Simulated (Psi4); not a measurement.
Input for Psi4:
```
memory 2 GB

molecule mol {
-1 2
  B    -0.000000   -0.000000   -1.059676
  F     0.000000    0.000000    0.588709
}

set basis 6-31g**
set reference uks

energy('cam-b3lyp')
print_variables()
```

Q: Predict the <S^2> from Psi4 1.11 with CAM-B3LYP/6-31G**.

A: 0.754

Q: Give the total energy at the level CAM-B3LYP/6-31G**.

A: -124.5153 Eh

A gas-phase anion may not be bound at this level; its values then depend on the basis.

These values belong to the state on which the SCF converged, which isn't shown to be the lowest.
